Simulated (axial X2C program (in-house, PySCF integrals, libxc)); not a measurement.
**Worked dissociation energy of RgF: HF, non-relativistic**

Calculated with an axial X2C code built on PySCF integrals. The Hamiltonian is the X2C one with the speed of light multiplied by 100, which is the non-relativistic limit. Basis: Rg dyall-v2z [11s10p8d6f], F dyall-v2z [5s4p1d] (cores contracted in-house); Gaussian nuclei, density fitting, unrestricted open shells. Masses: Rg 282 u (mass number), F 18.998 u.

Molecular state: M_S = 0, Λ = 0 (closed shell).

| Quantity | Value |
| --- | --- |
| E(Rg) (2M_S = 1, M_L = 0) | -40073.797074 hartree |
| E(F) (2M_S = 1, M_L = 0) | -99.409911 hartree |
| E(RgF) at Re | -40173.283405 hartree |
| ωe | 405.2 cm⁻¹ |
| ωexe | 2.03 cm⁻¹ |

**Question.** Work out De and D0.

**Answer.** De = -40073.797074 + (-99.409911) − (-40173.283405) = 0.07642 hartree = 2.079 eV. The zero-point energy is ωe/2 − ωexe/4 = 202 cm⁻¹ = 0.025 eV, so D0 = 2.054 eV.

Occupations by symmetry block were frozen at the best pattern of an incomplete PBE0 search. The closed shell is kept restricted, so the energy runs too high when the bond is stretched far. Dissociation energies refer to the lowest single-determinant-based atoms at the same level and basis.

Hartree–Fock lacks correlation and underbinds, often by eV.

Each atomic determinant is the lowest at this level and need not be a pure term. Totals compare only within one Hamiltonian and basis.

Run time: a run of the calculation behind this (2 atoms in its input) took 1.4 s of wall time on one thread of Intel Xeon at 2.3 GHz. The host was shared with other jobs, which can slow a run.
